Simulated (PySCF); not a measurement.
PySCF job for B(NCO)(OH)2 (CH2BNO3), SMILES OB(N=C=O)O, ωB97X/def2-TZVP. Geometry optimised at ωB97X-D3(BJ)/def2-SVP. The structure was generated by enumeration, and PubChem lists no compound with its InChIKey, so it may never have been made. The values are those of a single conformer.

```python
import numpy as np
from pyscf import gto, scf, dft, lo
from pyscf.data import radii
from pyscf.prop.polarizability import rks as pol

mol = gto.M(
    atom='''
    B     0.00000000   -0.00000000   -1.02772726
    N     0.00000000    0.00000000    0.42648934
    C     0.00000000    0.00000000    1.62152992
    O    -0.00000000    0.00000000    2.79177699
    O    -0.00000000   -1.16518335   -1.72502473
    H     0.00000000   -1.93997535   -1.15489436
    O    -0.00000000    1.16518335   -1.72502474
    H    -0.00000000    1.93997535   -1.15489437
    ''',
    basis='def2-TZVP',
    charge=0,
    spin=0,
    symmetry=True,
    max_memory=1600,
    verbose=4,
)
mf = dft.RKS(mol, xc='wb97x').density_fit(auxbasis='def2-universal-jkfit')
mf.grids.level = 3
mf.conv_tol = 1e-10
mf.max_cycle = 100
mf.kernel()
mf.analyze()

# [left out here: the lines that compute and print the populations, bond orders and multipoles]
```

Log of the run:

```
PySCF version 2.14.0

[INPUT] verbose = 4
[INPUT] num. atoms = 8
[INPUT] num. electrons = 44
[INPUT] charge = 0
[INPUT] spin (= nelec alpha-beta = 2S) = 0
[INPUT] symmetry True subgroup None
[INPUT] Mole.unit = angstrom
[INPUT] Symbol           X                Y                Z      unit          X                Y                Z       unit  Magmom
[INPUT]  1 B      0.000000000000   0.000000000000  -1.027727260000 AA    0.000000000000   0.000000000000  -1.942123052150 Bohr   0.0
[INPUT]  2 N      0.000000000000   0.000000000000   0.426489340000 AA    0.000000000000   0.000000000000   0.805948047647 Bohr   0.0
[INPUT]  3 C      0.000000000000   0.000000000000   1.621529920000 AA    0.000000000000   0.000000000000   3.064247451588 Bohr   0.0
[INPUT]  4 O      0.000000000000   0.000000000000   2.791776990000 AA    0.000000000000   0.000000000000   5.275693911963 Bohr   0.0
[INPUT]  5 O      0.000000000000  -1.165183350000  -1.725024730000 AA    0.000000000000  -2.201877416403  -3.259824297802 Bohr   0.0
[INPUT]  6 H      0.000000000000  -1.939975350000  -1.154894360000 AA    0.000000000000  -3.666022099907  -2.182434043205 Bohr   0.0
[INPUT]  7 O      0.000000000000   1.165183350000  -1.725024740000 AA    0.000000000000   2.201877416403  -3.259824316699 Bohr   0.0
[INPUT]  8 H      0.000000000000   1.939975350000  -1.154894370000 AA    0.000000000000   3.666022099907  -2.182434062102 Bohr   0.0

nuclear repulsion = 196.993551717915
point group symmetry = C2v
symmetry origin: [0.00000000e+00 0.00000000e+00 1.28844955e-09]
symmetry axis x: [1. 0. 0.]
symmetry axis y: [0.000000e+00 1.000000e+00 1.065293e-09]
symmetry axis z: [ 0.000000e+00 -1.065293e-09  1.000000e+00]
num. orbitals of irrep A1 = 82
num. orbitals of irrep A2 = 23
num. orbitals of irrep B1 = 39
num. orbitals of irrep B2 = 54
number of shells = 74
number of NR pGTOs = 292
number of NR cGTOs = 198
basis = def2-TZVP
ecp = {}


[settings echo left out]
init E= -345.806821478848
HOMO (B2) = -0.359109483235137  LUMO (B1) = 0.00585504429879324  gap/eV = 9.93119
cycle= 1 E= -344.558835584937  delta_E= 1.25  |g|= 1.12  |ddm|= 2.56
HOMO (A2) = -0.326952470516428  LUMO (B1) = 0.0649676447713673  gap/eV = 10.66469
cycle= 2 E= -344.478447311998  delta_E= 0.0804  |g|= 1.39  |ddm|= 1.14
HOMO (B2) = -0.410315261566552  LUMO (B1) = 0.0785533383277125  gap/eV = 13.30279
cycle= 3 E= -344.788950031124  delta_E= -0.311  |g|= 0.187  |ddm|= 0.632
HOMO (B2) = -0.416459063286545  LUMO (A1) = 0.0784619244999689  gap/eV = 13.46749
cycle= 4 E= -344.794496007412  delta_E= -0.00555  |g|= 0.0708  |ddm|= 0.112
HOMO (B2) = -0.414745403377388  LUMO (A1) = 0.0815676394059679  gap/eV = 13.50537
cycle= 5 E= -344.795461353279  delta_E= -0.000965  |g|= 0.00914  |ddm|= 0.0424
HOMO (B2) = -0.41469634353821  LUMO (A1) = 0.0812111639566453  gap/eV = 13.49433
cycle= 6 E= -344.795483429256  delta_E= -2.21e-05  |g|= 0.00224  |ddm|= 0.0106
HOMO (B2) = -0.41484333143115  LUMO (A1) = 0.0812191075068611  gap/eV = 13.49855
cycle= 7 E= -344.795484758496  delta_E= -1.33e-06  |g|= 0.00108  |ddm|= 0.00236
HOMO (B2) = -0.414864169246542  LUMO (A1) = 0.0812164902148851  gap/eV = 13.49904
cycle= 8 E= -344.795485015942  delta_E= -2.57e-07  |g|= 0.000346  |ddm|= 0.000915
HOMO (B2) = -0.414826264140629  LUMO (A1) = 0.081212245583469  gap/eV = 13.49790
cycle= 9 E= -344.795485046331  delta_E= -3.04e-08  |g|= 0.000101  |ddm|= 0.000294
HOMO (B2) = -0.41484269126785  LUMO (A1) = 0.0812088420002439  gap/eV = 13.49825
cycle= 10 E= -344.79548505063  delta_E= -4.3e-09  |g|= 2.24e-05  |ddm|= 0.00013
HOMO (B2) = -0.41484047527252  LUMO (A1) = 0.0812098509797536  gap/eV = 13.49822
cycle= 11 E= -344.79548505104  delta_E= -4.1e-10  |g|= 1.03e-05  |ddm|= 4.08e-05
HOMO (B2) = -0.414840596247068  LUMO (A1) = 0.0812097488638344  gap/eV = 13.49822
cycle= 12 E= -344.795485051094  delta_E= -5.43e-11  |g|= 4.44e-06  |ddm|= 1.27e-05
HOMO (B2) = -0.414840979767263  LUMO (A1) = 0.0812097354809929  gap/eV = 13.49823
Extra cycle  E= -344.795485051104  delta_E= -9.09e-12  |g|= 4.17e-06  |ddm|= 6e-06
converged SCF energy = -344.795485051104
**** SCF Summaries ****
Total Energy =                        -344.795485051103583
Nuclear Repulsion Energy =             196.993551717915210
One-electron Energy =                 -861.342023217772066
Two-electron Energy =                  319.552986448753188
Two-electron Coulomb Energy =          362.508194665865972
DFT Exchange-Correlation Energy =      -42.955208217112784
HOMO-LUMO gap [eV] =                    13.498227498117384
Wave-function symmetry = A1
occupancy for each irrep:     A1   A2   B1   B2
                              12    1    3    6
**** MO energy ****
MO #1 (A1 #1), energy= -19.2486348487707 occ= 2
MO #2 (A1 #2), energy= -19.2215440386528 occ= 2
MO #3 (B2 #1), energy= -19.2215433976798 occ= 2
MO #4 (A1 #3), energy= -14.4226018259693 occ= 2
MO #5 (A1 #4), energy= -10.4138089029782 occ= 2
MO #6 (A1 #5), energy= -6.92755064662755 occ= 2
[...]
pop of  0 B 3dyz          0.00332
pop of  0 B 3dz^2         0.00261
pop of  0 B 3dxz          0.00295
pop of  0 B 3dx2-y2       0.00233
pop of  0 B 4dxy          0.00000
pop of  0 B 4dyz          0.00071
pop of  0 B 4dz^2         0.00110
pop of  0 B 4dxz          0.00028
pop of  0 B 4dx2-y2       0.00005
pop of  0 B 4f-3          0.00134
pop of  0 B 4f-2          0.00001
pop of  0 B 4f-1          0.00009
pop of  0 B 4f+0          0.00040
pop of  0 B 4f+1          0.00004
pop of  0 B 4f+2          0.00053
pop of  0 B 4f+3          0.00073
pop of  1 N 1s            1.99992
pop of  1 N 2s            1.17760
pop of  1 N 3s            0.00516
pop of  1 N 4s            0.00086
pop of  1 N 5s            0.00011
pop of  1 N 2px           1.45236
pop of  1 N 2py           1.45666
pop of  1 N 2pz           1.23670
pop of  1 N 3px           0.00542
pop of  1 N 3py           0.00692
pop of  1 N 3pz           0.00228
pop of  1 N 4px           0.00020
pop of  1 N 4py           0.00019
pop of  1 N 4pz           0.00146
pop of  1 N 3dxy          0.00010
pop of  1 N 3dyz          0.00141
pop of  1 N 3dz^2         0.00555
pop of  1 N 3dxz          0.00060
pop of  1 N 3dx2-y2       0.00005
pop of  1 N 4dxy          0.00005
pop of  1 N 4dyz          0.00030
pop of  1 N 4dz^2         0.00038
pop of  1 N 4dxz          0.00020
pop of  1 N 4dx2-y2       0.00002
pop of  1 N 4f-3          0.00000
pop of  1 N 4f-2          0.00001
pop of  1 N 4f-1          0.00081
pop of  1 N 4f+0          0.00196
pop of  1 N 4f+1          0.00094
pop of  1 N 4f+2          0.00001
pop of  1 N 4f+3          0.00000
pop of  2 C 1s            1.99991
pop of  2 C 2s            0.79539
pop of  2 C 3s            0.01356
pop of  2 C 4s            0.00158
pop of  2 C 5s            0.00039
pop of  2 C 2px           0.82885
pop of  2 C 2py           0.85306
pop of  2 C 2pz           0.93096
pop of  2 C 3px           0.00485
pop of  2 C 3py           0.00470
pop of  2 C 3pz           0.01908
pop of  2 C 4px           0.00008
pop of  2 C 4py           0.00019
pop of  2 C 4pz           0.00145
pop of  2 C 3dxy          0.00000
pop of  2 C 3dyz          0.00834
pop of  2 C 3dz^2         0.00215
pop of  2 C 3dxz          0.00764
pop of  2 C 3dx2-y2       0.00000
pop of  2 C 4dxy          0.00000
pop of  2 C 4dyz          0.00026
pop of  2 C 4dz^2         0.00025
pop of  2 C 4dxz          0.00027
pop of  2 C 4dx2-y2       0.00000
pop of  2 C 4f-3          0.00000
pop of  2 C 4f-2          0.00000
pop of  2 C 4f-1          0.00159
pop of  2 C 4f+0          0.00492
pop of  2 C 4f+1          0.00157
pop of  2 C 4f+2          0.00000
pop of  2 C 4f+3          0.00000
pop of  3 O 1s            1.99995
pop of  3 O 2s            1.65455
pop of  3 O 3s            0.01044
pop of  3 O 4s            0.00054
pop of  3 O 5s            0.00008
pop of  3 O 2px           1.58394
pop of  3 O 2py           1.61161
pop of  3 O 2pz           1.47684
pop of  3 O 3px           0.00376
pop of  3 O 3py           0.00405
pop of  3 O 3pz           0.00278
pop of  3 O 4px           0.00026
pop of  3 O 4py           0.00030
pop of  3 O 4pz           0.00042
pop of  3 O 3dxy          0.00000
pop of  3 O 3dyz          0.00419
pop of  3 O 3dz^2         0.01088
pop of  3 O 3dxz          0.00417
pop of  3 O 3dx2-y2       0.00000
pop of  3 O 4dxy          0.00000
pop of  3 O 4dyz          0.00020
pop of  3 O 4dz^2         0.00077
pop of  3 O 4dxz          0.00018
pop of  3 O 4dx2-y2       0.00000
pop of  3 O 4f-3          0.00000
pop of  3 O 4f-2          0.00000
pop of  3 O 4f-1          0.00029
pop of  3 O 4f+0          0.00089
pop of  3 O 4f+1          0.00028
pop of  3 O 4f+2          0.00000
pop of  3 O 4f+3          0.00000
pop of  4 O 1s            1.99996
pop of  4 O 2s            1.55783
pop of  4 O 3s            0.00293
pop of  4 O 4s            0.00105
pop of  4 O 5s            0.00003
pop of  4 O 2px           1.78872
pop of  4 O 2py           1.40523
pop of  4 O 2pz           1.73396
pop of  4 O 3px           0.00233
pop of  4 O 3py           0.00604
pop of  4 O 3pz           0.00288
pop of  4 O 4px           0.00032
pop of  4 O 4py           0.00031
pop of  4 O 4pz           0.00071
pop of  4 O 3dxy          0.00011
pop of  4 O 3dyz          0.00522
pop of  4 O 3dz^2         0.00253
pop of  4 O 3dxz          0.00249
pop of  4 O 3dx2-y2       0.00221
pop of  4 O 4dxy          0.00002
pop of  4 O 4dyz          0.00029
pop of  4 O 4dz^2         0.00021
pop of  4 O 4dxz          0.00017
pop of  4 O 4dx2-y2       0.00032
pop of  4 O 4f-3          0.00029
pop of  4 O 4f-2          0.00000
pop of  4 O 4f-1          0.00002
pop of  4 O 4f+0          0.00014
pop of  4 O 4f+1          0.00001
pop of  4 O 4f+2          0.00070
pop of  4 O 4f+3          0.00019
pop of  5 H 1s            0.62263
pop of  5 H 2s            0.00795
pop of  5 H 3s            0.00627
pop of  5 H 2px           0.00150
pop of  5 H 2py           0.00085
pop of  5 H 2pz           0.00103
pop of  6 O 1s            1.99996
pop of  6 O 2s            1.55783
pop of  6 O 3s            0.00293
pop of  6 O 4s            0.00105
pop of  6 O 5s            0.00003
pop of  6 O 2px           1.78872
pop of  6 O 2py           1.40523
pop of  6 O 2pz           1.73396
pop of  6 O 3px           0.00233
pop of  6 O 3py           0.00604
pop of  6 O 3pz           0.00288
pop of  6 O 4px           0.00032
pop of  6 O 4py           0.00031
pop of  6 O 4pz           0.00071
pop of  6 O 3dxy          0.00011
pop of  6 O 3dyz          0.00522
pop of  6 O 3dz^2         0.00253
pop of  6 O 3dxz          0.00249
pop of  6 O 3dx2-y2       0.00221
pop of  6 O 4dxy          0.00002
pop of  6 O 4dyz          0.00029
pop of  6 O 4dz^2         0.00021
pop of  6 O 4dxz          0.00017
pop of  6 O 4dx2-y2       0.00032
pop of  6 O 4f-3          0.00029
pop of  6 O 4f-2          0.00000
pop of  6 O 4f-1          0.00002
pop of  6 O 4f+0          0.00014
pop of  6 O 4f+1          0.00001
pop of  6 O 4f+2          0.00070
pop of  6 O 4f+3          0.00019
pop of  7 H 1s            0.62263
pop of  7 H 2s            0.00795
pop of  7 H 3s            0.00627
pop of  7 H 2px           0.00150
pop of  7 H 2py           0.00085
pop of  7 H 2pz           0.00103
 [note: PySCF takes these on meta-Lowdin orbitals]
 ** Mulliken atomic charges  **
charge of    0B =      0.52557
charge of    1N =     -0.35825
charge of    2C =      0.51898
charge of    3O =     -0.37138
charge of    4O =     -0.51723
charge of    5H =      0.35977
charge of    6O =     -0.51723
charge of    7H =      0.35977
Dipole moment(X, Y, Z, Debye):  0.00000,  0.00000,  0.43636
Mulliken charges [ 0.3661 -0.3701  0.4237 -0.27   -0.4125  0.3376 -0.4125  0.3376] spin [0. 0. 0. 0. 0. 0. 0. 0.]
lowdin charges [-0.9802  0.2617 -0.2966  0.1764  0.2041  0.2153  0.2041  0.2153] spin [0. 0. 0. 0. 0. 0. 0. 0.]
meta_lowdin charges [ 0.5256 -0.3583  0.519  -0.3714 -0.5172  0.3598 -0.5172  0.3598] spin [0. 0. 0. 0. 0. 0. 0. 0.]
IAO charges [ 0.606  -0.4283  0.5663 -0.3839 -0.56    0.3799 -0.56    0.3799] spin [0. 0. 0. 0. 0. 0. 0. 0.]
bond order B1-N2: Mayer 1.008, Wiberg (Lowdin) 1.380
bond order B1-C3: Mayer 0.047, Wiberg (Lowdin) 0.332
bond order N2-C3: Mayer 2.156, Wiberg (Lowdin) 2.403
bond order N2-O4: Mayer 0.206, Wiberg (Lowdin) 0.274
bond order C3-O4: Mayer 2.064, Wiberg (Lowdin) 2.836
bond order B1-O5: Mayer 1.362, Wiberg (Lowdin) 1.995
bond order B1-H6: Mayer 0.025, Wiberg (Lowdin) 0.151
bond order O5-H6: Mayer 0.868, Wiberg (Lowdin) 0.943
bond order B1-O7: Mayer 1.362, Wiberg (Lowdin) 1.995
bond order B1-H8: Mayer 0.025, Wiberg (Lowdin) 0.151
bond order O7-H8: Mayer 0.868, Wiberg (Lowdin) 0.943
dipole / D [0.     0.     0.4364] traceless quadrupole (Buckingham) / D A [[  4.1337   0.       0.    ]
 [  0.      14.5274  -0.    ]
 [  0.      -0.     -18.6611]]
ESP charges [ 0.8512 -0.7196  0.7157 -0.4063 -0.6437  0.4232 -0.6437  0.4232]
Isotropic polarizability 40.1538620754
Polarizability anisotropy 32.0754966827
```

The run converged.

Cost: about 50 core-seconds (a rough figure).
